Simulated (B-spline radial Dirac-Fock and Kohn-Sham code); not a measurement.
**Energy-loss ionisation edge N1 of Po**

System: the Po atom in the configuration [Xe] 4f14 5d10 6s2 6p4. These are calculated numbers from a B-spline atomic structure program; the model is the first Born approximation with generalised oscillator strengths from a Dirac-Hartree-Slater potential (longitudinal and transverse terms; continuum final states only, so no white lines or fine structure). The edge is taken at 995.0 eV (tabulated value).

Input file task.json (cfg lists n, l and occupation; rrms is the nuclear radius in fm):

```json
{"items": [{
  "Z": 84,
  "q": 0,
  "cfg": [[1, 0, 2], [2, 0, 2], [2, 1, 6], [3, 0, 2], [3, 1, 6], [3, 2, 10], [4, 0, 2], [4, 1, 6], [4, 2, 10], [4, 3, 14], [5, 0, 2], [5, 1, 6], [5, 2, 10], [6, 0, 2], [6, 1, 4]],
  "A": 209,
  "rrms": 5.5628,
  "do": "eels",
  "beams": [[60, 10], [60, 50], [60, 100], [100, 5], [100, 20], [100, 50], [100, 100], [120, 5], [120, 10], [120, 50], [200, 5], [300, 20], [300, 50], [300, 100]],
  "edges": {"N1": 995.0}
}]}
```

Launch: `python xray2_run.py task.json out`

Edge shape dσ/dE in barn per eV:

```csv
E − edge (eV),"60 kV, 50 mrad","100 kV, 20 mrad","100 kV, 100 mrad"
1,1.49,0.780,1.72
3,1.55,0.803,1.79
6,1.60,0.823,1.85
10,1.64,0.838,1.90
15,1.66,0.846,1.94
20,1.66,0.846,1.93
30,1.63,0.832,1.89
40,1.59,0.809,1.85
50,1.55,0.785,1.80
65,1.50,0.755,1.75
80,1.46,0.731,1.72
100,1.41,0.700,1.68
125,1.34,0.661,1.64
150,1.28,0.623,1.61
200,1.17,0.558,1.54
250,1.06,0.499,1.46
300,0.959,0.448,1.38
```

For the first setting the maximum lies 15 eV above the edge. The intensity 300 eV above the edge is 58 % of the maximum.
